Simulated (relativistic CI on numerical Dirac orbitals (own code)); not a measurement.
## Fm³⁺: 6p photoemission

Computed with this model: Dirac-Coulomb-Breit CI, orbitals from a KLI potential per configuration, model QED (radiative potential, 1s self-energy scaled to tabulated hydrogen-like ionisation energies), valence Slater integrals scaled by 0.8, multiplet model of photoemission in the sudden approximation; configurations [Rn] 5f11 → [Xe] 4f14 5d10 5f11 6s2 6p5; 80 K; Lorentzian 0.8 eV and Gaussian 0.5 eV FWHM. Energies are those of the free ion, without screening or charge transfer. The energies are binding energies and can lie tens of eV above those of solids. S is read from ⟨S²⟩ = S(S + 1).

Computed curve for free ion, scaled to 100 at the maximum (points under 2 are left out and the grid is thinned):

```tsv
Energy (eV)	Intensity
49.9	2.1
50.2	2.4
50.5	2.8
50.7	3.2
51.0	3.9
51.3	4.8
51.6	6.1
51.9	8.2
52.1	10.2
52.4	15.2
52.7	24.9
53.0	44.8
53.3	74.8
53.5	91.4
53.8	100.0
54.1	94.6
54.4	87.7
54.7	81.0
54.9	70.2
55.2	49.9
55.5	36.0
55.8	29.4
56.1	23.7
56.3	19.5
56.6	15.7
56.9	15.0
57.2	14.8
57.5	13.4
57.7	11.6
58.0	8.6
58.3	6.1
58.6	4.6
58.8	3.8
59.1	2.9
59.4	2.3
68.3	2.0
68.6	2.4
68.8	2.8
69.1	3.5
69.4	4.6
69.7	6.3
70.0	9.3
70.2	12.8
70.5	22.7
70.8	40.7
71.1	58.6
71.4	64.0
71.6	65.4
71.9	62.8
72.2	44.3
72.5	24.8
72.8	14.2
73.0	10.3
73.3	6.9
73.6	5.0
73.9	3.9
74.2	3.4
74.4	3.1
74.7	2.6
75.0	2.1
```

The ground state has S = 1.42, and the centroid lies at 60.13 eV.
